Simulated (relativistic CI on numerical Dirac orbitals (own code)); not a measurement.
Es⁶²⁺: sensitivity of the levels to the model

Base calculation: Dirac-Coulomb-Breit CI, KLI orbitals optimised for each configuration, QED by a radiative potential, unscaled Slater integrals.

Configurations in the expansion (outside the closed core [Ar] 3d10): 4s²4p⁶4d, 4s²4p⁶4f, 4s²4p⁵4d², 4s²4p⁵4d4f, 4s4p⁶4d², 4s4p⁶4d4f, 4s²4p⁶5s, 4s²4p⁶5p, 4p⁶4d³, 4p⁵4d⁴, 4p⁵4d³4f, 4s4p⁶4f², 4s4p⁵4f³, 4p⁶4f³. Double excitations out of closed p, d and f shells are left out; levels of such configurations are missing from the list, as are those of other unlisted configurations, and high levels can miss mixing partners.

The lowest level and the first level of each name with at least 55 % of one term (blank where a level has no safe partner in the second run):

| Level | Base (eV) | Shift (eV) |
| --- | --- | --- |
| 4s²4p⁶4d ²D3/2 | 0.000 | 0.000 |
| 4s²4p⁶4d ²D5/2 | 88.319 | +0.001 |
| 4s²4p⁵4d² ⁴D°1/2 | 250.413 | +0.241 |
| 4s²4p⁵4d² ⁴G°9/2 | 335.388 | +0.242 |
| 4s²4p⁵4d² ²H°11/2 | 342.370 | +0.242 |
| 4s²4p⁵4d² ²G°9/2 | 354.713 | +0.241 |
| 4s²4p⁵4d² ²P°1/2 | 382.707 | +0.242 |
| 4s²4p⁶4f ²F°7/2 | 409.960 | +1.577 |
| 4s²4p⁶4f ²F°5/2 | 409.996 | +1.366 |
| 4s²4p⁵4d² ⁴G°11/2 | 423.170 | +0.242 |
| 4s²4p⁵4d4f ⁴G5/2 | 620.082 | +2.293 |
| 4s²4p⁵4d4f ⁴D1/2 | 635.586 | +2.292 |

At this charge energies of transitions that change n are usually good to better than 1 %, and those within a shell (Δn = 0) to a few per cent.

Question: One thing was changed in a second run, which moved the levels as shown. Which?
A. P86 correlation estimate
B. Breit term removed
C. configuration mixing switched off
D. QED terms removed

Answer: A. P86 correlation estimate. A correlation estimate moves all levels of a configuration together before mixing; mixed levels move by a weighted share.

LS names give the leading component of a level, which can be under half, so a name can repeat, a term be missing and a line seem to break the LS rules.

Run times: two timed runs behind this took 1.9 s of wall time each, on one thread of Intel Xeon Platinum 8488C (Sapphire Rapids). The hosts were shared, so the times are rough.
